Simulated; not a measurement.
Reactions of C3H6B2, SMILES `C#CBBC`.

Calculated with an electronic-structure code (gas phase, PBE0-D4/def2-TZVP geometries, no zero-point term in ΔE). CCSD(T)/CBS is the MP2 limit (def2-TZVPP, def2-QZVPP) plus CCSD(T) − MP2 in def2-TZVPP, frozen cores. This one scheme is used for every species. For Se outer-core shells are correlated without core-valence functions, which leaves a few kJ/mol of doubt a bond. Scalar relativity is left out up to krypton. Each species was taken in one conformer, which may not be the lowest. Close contacts that the SMILES don't draw, and that count in the energies: S···B 2.15 Å in `CBCS`.

| reaction | HF/CBS(def2) (kJ/mol) | CCSD(T)/CBS(def2) (kJ/mol) |
| --- | --- | --- |
| `C#CBBC` + `[SiH3]S` → `C#C[SiH2]S` + `BBC` | 21 | 20 |
| `C#CBBC` + `C[SiH3]` → `C#CB[SiH2]C` + `BC` | 15 | 10 |
| `C#CBBC` + `OCS` → `CBCS` + `C#CBO` | -229 | -265 |
| `C#CBBC` + `[AlH2][SiH2]P` → `C#CBP` + `CB[SiH2][AlH2]` | 6 | -9 |
| `C#CBBC` + `OCO` → `CBCO` + `C#CBO` | -188 | -194 |
| `C#CBBC` + `C=N` → `C#CBN=C` + `BC` | -106 | -110 |
| `C#CBBC` + H₂ → `BBC` + `C#C` | 18 | 38 |
| `C#CBBC` + `[AlH3]` → `C[BH][AlH2]` + `BC#C` | 26 | 27 |
| `C#CBBC` + PH₃ → `C#CBP` + `BC` | -30 | -34 |
| `C#CBBC` + `OC=[Se]` → `CBOC=[Se]` + `BC#C` | -142 | -135 |

Largest T1 diagnostic: 0.017, for `C#CBP`.

Wall times of runs on species here (2 to 12 atoms): PBE0-D4/def2-TZVPP single point (25 runs), 0.05 to 7.5 s each; PBE0-D4/def2-TZVP vibrational analysis (21 runs), 0.15 s to 7.4 min each. They ran on 2 to 4 threads of various AMD EPYC, Arm Neoverse and Intel Xeon processors (where recorded). Some hosts were shared, and the program was a development build.
